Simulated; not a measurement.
## Nudged elastic band run: CH5FOSi

The input (input.yaml):

```yaml
crystal:
  periodic: [false, false, false]
  atoms:
    - { symbol: Si, position_ang: [0.03468, 0.050101, 0.169338] }
    - { symbol: F, position_ang: [-0.083766, 0.093742, 1.825036] }
    - { symbol: H, position_ang: [1.503032, -0.08174, -0.103117] }
    - { symbol: C, position_ang: [-0.773601, 1.561746, -0.547943] }
    - { symbol: H, position_ang: [-1.845513, 1.593074, -0.271266] }
    - { symbol: H, position_ang: [-0.289434, 2.487178, -0.182067] }
    - { symbol: H, position_ang: [-0.703312, 1.543368, -1.653117] }
    - { symbol: O, position_ang: [-0.806184, -1.278163, -0.420327] }
    - { symbol: H, position_ang: [-0.501601, -2.165404, -0.172137] }
basis:
  gaussian: { orbitals: def2-SVPD }
hamiltonian:
  xc: pbe
neb:
  order_check: false
  images: 5
  f_tol: 0.03
  max_iterations: 60
  final_atoms:
    - { symbol: Si, position_ang: [-0.11436364, -0.01606905, 0.08427449] }
    - { symbol: F, position_ang: [2.4977948, 0.03172797, 1.95714768] }
    - { symbol: H, position_ang: [1.71656951, -0.03737284, 1.40070334] }
    - { symbol: C, position_ang: [-1.03487479, 1.38710571, -0.82570089] }
    - { symbol: H, position_ang: [-1.82360906, 1.06529188, -1.53613635] }
    - { symbol: H, position_ang: [-1.50735419, 2.04023366, -0.05785149] }
    - { symbol: H, position_ang: [-0.31224541, 2.03648505, -1.36379764] }
    - { symbol: O, position_ang: [-1.04743552, -1.39368734, -0.22623072] }
    - { symbol: H, position_ang: [-1.8401807, -1.30981304, -0.78800842] }
  initial_path:
    images:
      - { positions_ang: [[0.03468, 0.050101, 0.169338], [-0.083766, 0.093742, 1.825036], [1.503032, -0.08174, -0.103117], [-0.773601, 1.561746, -0.547943], [-1.845513, 1.593074, -0.271266], [-0.289434, 2.487178, -0.182067], [-0.703312, 1.543368, -1.653117], [-0.806184, -1.278163, -0.420327], [-0.501601, -2.165404, -0.172137]] }
      - { positions_ang: [[0.02299382, 0.03341996, 0.11326705], [0.27279879, 0.06055898, 1.71494963], [1.54041293, -0.05391781, 0.05887956], [-0.80877698, 1.55027762, -0.57232197], [-1.87331332, 1.48627966, -0.47293004], [-0.48280843, 2.42737426, -0.06530254], [-0.58937351, 1.66560793, -1.6105154], [-0.79861196, -1.30862584, -0.47115191], [-0.74902033, -2.05707276, -0.05047439]] }
      - { positions_ang: [[0.01130764, 0.01673892, 0.05719609], [0.62936357, 0.02737597, 1.60486325], [1.57779385, -0.02609562, 0.22087613], [-0.84395296, 1.53880925, -0.59670094], [-1.90111364, 1.37948531, -0.67459408], [-0.67618287, 2.36757052, 0.05146193], [-0.47543502, 1.78784786, -1.56791379], [-0.79103991, -1.33908868, -0.52197681], [-0.99643967, -1.94874152, 0.07118822]] }
      - { positions_ang: [[-0.00037854, 5.788e-05, 0.00112514], [0.98592836, -0.00580705, 1.49477688], [1.61517478, 0.00172656, 0.38287269], [-0.87912894, 1.52734087, -0.62107991], [-1.92891396, 1.27269097, -0.87625812], [-0.8695573, 2.30776679, 0.16822639], [-0.36149653, 1.91008779, -1.52531219], [-0.78346787, -1.36955152, -0.57280172], [-1.243859, -1.84041028, 0.19285084]] }
      - { positions_ang: [[-0.03837357, -0.00531776, 0.02884159], [1.48988384, 0.00670462, 1.64890048], [1.64897303, -0.01130657, 0.72214958], [-0.93104422, 1.48059582, -0.6892869], [-1.89381233, 1.20355794, -1.09621753], [-1.08215626, 2.21858908, 0.0928671], [-0.34507949, 1.95222021, -1.47147401], [-0.87145709, -1.37759679, -0.45727806], [-1.4426329, -1.66354454, -0.13410225]] }
      - { positions_ang: [[-0.07636861, -0.01069341, 0.05655804], [1.99383932, 0.0192163, 1.80302408], [1.68277127, -0.02433971, 1.06142646], [-0.98295951, 1.43385076, -0.75749389], [-1.85871069, 1.13442491, -1.31617694], [-1.29475523, 2.12941137, 0.0175078], [-0.32866245, 1.99435263, -1.41763582], [-0.9594463, -1.38564207, -0.34175439], [-1.6414068, -1.48667879, -0.46105533]] }
      - { positions_ang: [[-0.11436364, -0.01606905, 0.08427449], [2.4977948, 0.03172797, 1.95714768], [1.71656951, -0.03737284, 1.40070334], [-1.03487479, 1.38710571, -0.82570089], [-1.82360906, 1.06529188, -1.53613635], [-1.50735419, 2.04023366, -0.05785149], [-0.31224541, 2.03648505, -1.36379764], [-1.04743552, -1.39368734, -0.22623072], [-1.8401807, -1.30981304, -0.78800842]] }
```

Run as:

```bash
$ dft run input.yaml --threads 4 --pin off --max-ram 5120MiB --backend cpu --events-out ev --progress --plain --runs-dir out
```

Output, in part (warnings, iteration lines, the closing report on the highest movable image, with atoms numbered from 0):

```
NEB end point (image 0): max|allowed force component| = 2.467e-2 eV/Å (the criterion of neb.relax_end_points is 1.000e-2)
NEB end point (image 6): max|allowed force component| = 5.202e-3 eV/Å (the criterion of neb.relax_end_points is 1.000e-2)
NEB iter   1: max|band force component| = 3.870e1 eV/Å  barrier→ = 7.7947 eV  barrier← = 5.0489 eV  Δτ_max = 0.2000 Å  (212 SCF iters)
NEB iter   2: max|band force component| = 2.935e0 eV/Å  barrier→ = 3.6108 eV  barrier← = 0.8649 eV  Δτ_max = 0.2000 Å  (181 SCF iters)
NEB iter   3: max|band force component| = 1.255e0 eV/Å  barrier→ = 3.1596 eV  barrier← = 0.4137 eV  Δτ_max = 0.2000 Å  (176 SCF iters)
NEB iter   4: max|band force component| = 1.476e0 eV/Å  barrier→ = 2.9678 eV  barrier← = 0.2220 eV  Δτ_max = 0.1009 Å  (173 SCF iters)
NEB iter   5: max|band force component| = 1.251e0 eV/Å  barrier→ = 2.9403 eV  barrier← = 0.1944 eV  Δτ_max = 0.0502 Å  (166 SCF iters)
NEB iter   6: max|band force component| = 5.848e-1 eV/Å  barrier→ = 2.9097 eV  barrier← = 0.1638 eV  Δτ_max = 0.1003 Å  (149 SCF iters)
NEB iter   7: max|band force component| = 4.445e-1 eV/Å  barrier→ = 2.8827 eV  barrier← = 0.1368 eV  CI = image 4  Δτ_max = 0.1013 Å  (148 SCF iters)
NEB iter   8: max|band force component| = 6.464e-1 eV/Å  barrier→ = 2.9182 eV  barrier← = 0.1723 eV  CI = image 4  Δτ_max = 0.1003 Å  (148 SCF iters)
NEB iter   9: max|band force component| = 9.388e-1 eV/Å  barrier→ = 2.9462 eV  barrier← = 0.2003 eV  CI = image 4  Δτ_max = 0.1001 Å  (149 SCF iters)
NEB iter  10: max|band force component| = 9.124e-1 eV/Å  barrier→ = 2.9790 eV  barrier← = 0.2332 eV  CI = image 4  Δτ_max = 0.2000 Å  (149 SCF iters)
NEB iter  11: max|band force component| = 1.094e0 eV/Å  barrier→ = 3.0222 eV  barrier← = 0.2763 eV  CI = image 4  Δτ_max = 0.1999 Å  (155 SCF iters)
NEB iter  12: max|band force component| = 9.741e-1 eV/Å  barrier→ = 3.0847 eV  barrier← = 0.3388 eV  CI = image 4  Δτ_max = 0.1590 Å  (151 SCF iters)
NEB iter  13: max|band force component| = 1.022e0 eV/Å  barrier→ = 3.1310 eV  barrier← = 0.3851 eV  CI = image 4  Δτ_max = 0.1957 Å  (157 SCF iters)
NEB iter  14: max|band force component| = 5.258e-1 eV/Å  barrier→ = 3.3020 eV  barrier← = 0.5562 eV  CI = image 4  Δτ_max = 0.2000 Å  (163 SCF iters)
NEB iter  15: max|band force component| = 5.609e-1 eV/Å  barrier→ = 3.2818 eV  barrier← = 0.5359 eV  CI = image 4  Δτ_max = 0.1767 Å  (156 SCF iters)
NEB iter  16: max|band force component| = 4.819e-1 eV/Å  barrier→ = 3.2341 eV  barrier← = 0.4882 eV  CI = image 4  Δτ_max = 0.1104 Å  (157 SCF iters)
NEB iter  17: max|band force component| = 4.625e-1 eV/Å  barrier→ = 3.2245 eV  barrier← = 0.4786 eV  CI = image 4  Δτ_max = 0.1248 Å  (160 SCF iters)
NEB iter  18: max|band force component| = 6.337e-1 eV/Å  barrier→ = 3.2199 eV  barrier← = 0.4740 eV  CI = image 4  Δτ_max = 0.0626 Å  (152 SCF iters)
NEB iter  19: max|band force component| = 1.464e-1 eV/Å  barrier→ = 3.2175 eV  barrier← = 0.4716 eV  CI = image 4  Δτ_max = 0.1263 Å  (155 SCF iters)
NEB iter  20: max|band force component| = 3.225e-1 eV/Å  barrier→ = 3.2120 eV  barrier← = 0.4662 eV  CI = image 4  Δτ_max = 0.0632 Å  (153 SCF iters)
NEB iter  21: max|band force component| = 2.844e-1 eV/Å  barrier→ = 3.2100 eV  barrier← = 0.4641 eV  CI = image 4  Δτ_max = 0.0632 Å  (152 SCF iters)
NEB iter  22: max|band force component| = 1.895e-1 eV/Å  barrier→ = 3.2080 eV  barrier← = 0.4621 eV  CI = image 4  Δτ_max = 0.0634 Å  (150 SCF iters)
NEB iter  23: max|band force component| = 5.375e-1 eV/Å  barrier→ = 3.2064 eV  barrier← = 0.4605 eV  CI = image 4  Δτ_max = 0.0316 Å  (150 SCF iters)
NEB iter  24: max|band force component| = 8.824e-2 eV/Å  barrier→ = 3.2058 eV  barrier← = 0.4599 eV  CI = image 4  Δτ_max = 0.0636 Å  (156 SCF iters)
NEB iter  25: max|band force component| = 3.486e-1 eV/Å  barrier→ = 3.2052 eV  barrier← = 0.4593 eV  CI = image 4  Δτ_max = 0.0316 Å  (151 SCF iters)
NEB iter  26: max|band force component| = 6.791e-2 eV/Å  barrier→ = 3.2053 eV  barrier← = 0.4594 eV  CI = image 4  Δτ_max = 0.0629 Å  (155 SCF iters)
NEB iter  27: max|band force component| = 2.196e-1 eV/Å  barrier→ = 3.2051 eV  barrier← = 0.4592 eV  CI = image 4  Δτ_max = 0.0316 Å  (139 SCF iters)
NEB iter  28: max|band force component| = 1.708e-1 eV/Å  barrier→ = 3.2051 eV  barrier← = 0.4592 eV  CI = image 4  Δτ_max = 0.0159 Å  (148 SCF iters)
NEB iter  29: max|band force component| = 5.705e-2 eV/Å  barrier→ = 3.2051 eV  barrier← = 0.4592 eV  CI = image 4  Δτ_max = 0.0318 Å  (122 SCF iters)
NEB iter  30: max|band force component| = 3.306e-2 eV/Å  barrier→ = 3.2051 eV  barrier← = 0.4592 eV  CI = image 4  Δτ_max = 0.0316 Å  (116 SCF iters)
NEB iter  31: max|band force component| = 8.521e-2 eV/Å  barrier→ = 3.2051 eV  barrier← = 0.4592 eV  CI = image 4  Δτ_max = 0.0159 Å  (110 SCF iters)
NEB iter  32: max|band force component| = 3.850e-2 eV/Å  barrier→ = 3.2051 eV  barrier← = 0.4592 eV  CI = image 4  Δτ_max = 0.0316 Å  (102 SCF iters)
NEB iter  33: max|band force component| = 2.183e-1 eV/Å  barrier→ = 3.2051 eV  barrier← = 0.4592 eV  CI = image 4  Δτ_max = 0.0158 Å  (104 SCF iters)
NEB iter  34: max|band force component| = 3.701e-2 eV/Å  barrier→ = 3.2051 eV  barrier← = 0.4592 eV  CI = image 4  Δτ_max = 0.0317 Å  (102 SCF iters)
NEB iter  35: max|band force component| = 1.252e-1 eV/Å  barrier→ = 3.2051 eV  barrier← = 0.4592 eV  CI = image 4  Δτ_max = 0.0158 Å  (99 SCF iters)
NEB iter  36: max|band force component| = 5.359e-2 eV/Å  barrier→ = 3.2051 eV  barrier← = 0.4592 eV  CI = image 4  Δτ_max = 0.0309 Å  (100 SCF iters)
NEB iter  37: max|band force component| = 3.597e-1 eV/Å  barrier→ = 3.2051 eV  barrier← = 0.4592 eV  CI = image 4  Δτ_max = 0.0154 Å  (101 SCF iters)
NEB iter  38: max|band force component| = 4.909e-2 eV/Å  barrier→ = 3.2051 eV  barrier← = 0.4592 eV  CI = image 4  Δτ_max = 0.0311 Å  (101 SCF iters)
NEB iter  39: max|band force component| = 5.740e-2 eV/Å  barrier→ = 3.2051 eV  barrier← = 0.4592 eV  CI = image 4  Δτ_max = 0.0156 Å  (98 SCF iters)
NEB iter  40: max|band force component| = 6.129e-2 eV/Å  barrier→ = 3.2051 eV  barrier← = 0.4592 eV  CI = image 4  Δτ_max = 0.0078 Å  (95 SCF iters)
NEB iter  41: max|band force component| = 1.701e-2 eV/Å  barrier→ = 3.2051 eV  barrier← = 0.4592 eV  CI = image 4  Δτ_max = 0.0000 Å  (241 SCF iters)
Total energy: -13743.20642846 eV, -505.0535207661 hartree
Atom 0 at     0.368220    -0.039050    -0.333517 Å, force    -0.000015    -0.000001    -0.000012 eV/Å
Atom 1 at     0.685192     0.144924     1.767021 Å, force     0.000031    -0.000001    -0.000009 eV/Å
Atom 2 at     1.482178    -0.056739     0.910774 Å, force    -0.000022     0.000009     0.000029 eV/Å
Atom 3 at    -0.811321     1.419783    -0.582727 Å, force    -0.000003     0.000002    -0.000011 eV/Å
Atom 4 at    -1.709760     1.303076     0.058713 Å, force     0.000000    -0.000001     0.000002 eV/Å
Atom 5 at    -0.316286     2.372995    -0.315746 Å, force     0.000001    -0.000001     0.000003 eV/Å
Atom 6 at    -1.142437     1.485320    -1.639311 Å, force     0.000000     0.000001     0.000003 eV/Å
Atom 7 at    -0.527604    -1.451298    -0.561660 Å, force     0.000010    -0.000030    -0.000006 eV/Å
Atom 8 at    -1.493882    -1.375108    -0.659146 Å, force    -0.000002     0.000021    -0.000001 eV/Å
Dipole moment:    -0.383107     0.254675    -0.409366 e Å
```

The run converged. The profile has 2 maxima (images 1, 4) with wells between them (image 2): this band takes more than one step, which may be the mechanism or a detour left from its start path. Neighbouring images differ by up to 2.4 eV, so the band resolves the path poorly. A vibrational analysis at the climbing image gives one clearly imaginary mode, 956i cm⁻¹: a first-order saddle point. The orbitals stay closed-shell, which can raise the energy where a bond breaks towards radicals; this wasn't checked here.

Final band (atoms are numbered from 1 in the order of the input):

```
image  path coordinate (Å)  energy (eV)  Si1–F2 (Å)  Si1–H3 (Å)  F2–H3 (Å)
    0                 0.00         0.00        1.66        1.50       2.50
    1                 0.80         0.06        1.66        1.50       2.55
    2                 1.60         0.03        1.66        1.49       2.52
    3                 2.41         0.83        1.71        1.48       1.97
    4                 3.21         3.21        2.13        1.67       1.19
    5                 5.22         2.75        3.16        2.21       0.96
    6                 7.24         2.75        3.21        2.26       0.96
```

The run took 2.9 min on 4 threads of Arm Neoverse V2 (shared host), peak memory 0.16 GiB.
